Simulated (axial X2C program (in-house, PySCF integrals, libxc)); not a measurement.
Excited states of RfF⁺ by EOM-EE-CCSD

Computed with an axial X2C code built on PySCF integrals: two-component X2C with atomic mean-field Coulomb and Gaunt terms, Gaussian nuclei, basis Rf dyall-acv3z, F dyall-av3z with contracted cores.

R = 1.861 Å (near the PBE0 minimum at charge 1 of the determinant lowest at the starting distance; the state shown can have its own minimum elsewhere).

Vertical excitation energies from the closed-shell determinant state of RfF⁺:

```tsv
Ω	excitation (eV)	cm⁻¹	hole of the leading pair	particle of the leading pair	weight of the pair (for Ω = 0 its time-reversed partner can hold as much again)	singles weight
1	1.577	12716	67% Rf sσ, 14% Rf dσ, 10% F pσ	97% Rf dδ	0.98	0.99
2	1.762	14211	67% Rf sσ, 14% Rf dσ, 10% F pσ	96% Rf dδ	0.70	0.98
3	2.112	17033	67% Rf sσ, 14% Rf dσ, 10% F pσ	99% Rf dδ	0.99	0.99
```

This point took 56 s on 1 thread of Arm Neoverse V2 (shared host).

Reference electrons by ω block (each with its −ω partner): 1/2: 31, 3/2: 16, 5/2: 7, 7/2: 2. 18 electrons of RfF⁺ correlated (inner shells frozen), 84 natural virtual spinors (a truncated set); levels can be off by some tenths of an eV. Roots sought by Ω: (0: 5, 1: 4, 2: 3, 3: 1); rows need 60 % singles weight and stop where some Ω has no more roots. Missing are any skipped roots, higher Ω and states of a further excitation; these come out far too high here and may in truth be low or lowest. T1 of the reference 0.018 (Lee–Taylor). Number of frozen shells: Rf 5 s, 4 p, 3 d, 2 f; F 1 s.
